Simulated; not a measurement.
Here is a job for the program.
Input:
```yaml
crystal:
  periodic: [false, false, false]
  atoms:
    - {symbol: C, position_ang: [0.00128034, -0.21316871, -1.07804677]}
    - {symbol: Cl, position_ang: [-0.00067229, 0.11193254, 0.56607046]}
    - {symbol: H, position_ang: [0.94272613, -0.30818573, -1.57707968]}
    - {symbol: H, position_ang: [-0.93897920, -0.31565514, -1.57783752]}
basis:
  gaussian:
    orbitals: cc-pVDZ
magnetization: {spin_polarized: true, initial_magnetization: 1}
correlation: {method: bccd}
```

### Question
Predict the number of basis functions from BCCD/cc-pVDZ run with an electronic-structure code.

### Answer
42

### Question
What is the computed total energy (BCCD/cc-pVDZ)?

### Answer
-498.7687 Eh

### Question
Estimate the MP2 correlation energy that BCCD/cc-pVDZ returns for this input.

### Answer
-0.2548 Eh
